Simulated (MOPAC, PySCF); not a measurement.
CH₅BN₂, SMILES `N(/[H])=C\NB` (H–B–N–C torsion 0°, B–N–C–N torsion 0°), neutral singlet in the gas phase. 

Z-matrix (Å, degrees):
```
N
H 1 1.0087
C 1 1.3993 2 112.81
N 3 1.2625 1 123.06 2 179.93
H 4 1.0159 3 110.73 1 179.96
H 3 1.0946 4 124.50 5 -0.02
B 1 1.4094 2 118.56 3 179.93
H 7 1.1835 1 120.23 2 179.98
H 7 1.1911 8 123.08 1 179.97
```
Charge 0, spin multiplicity 1.

All levels are single points at this geometry (B3LYP-D3(BJ)/def2-TZVP); Pople sets use spherical d functions. Orbital energies aren't observables, and empty levels follow the basis.

B3LYP/6-311+G** in PySCF gives HOMO (eV) = -7.70.

Question: Estimate the HOMO (eV) from each of these levels: B3LYP-D3(BJ)/def2-TZVP in PySCF; PBE-D3(BJ)/def2-TZVP in PySCF; B3LYP/3-21G in PySCF; PBE/6-31G* in PySCF; HF/6-31G* in PySCF; PM3 in MOPAC; PM6 in MOPAC; PM7 in MOPAC.

Answer: 
```tsv
level	HOMO (eV)
B3LYP-D3(BJ)/def2-TZVP in PySCF	-7.65
PBE-D3(BJ)/def2-TZVP in PySCF	-6.36
B3LYP/3-21G in PySCF	-6.93
PBE/6-31G* in PySCF	-5.99
HF/6-31G* in PySCF	-10.40
PM3 in MOPAC	-10.41
PM6 in MOPAC	-10.46
PM7 in MOPAC	-10.41
```
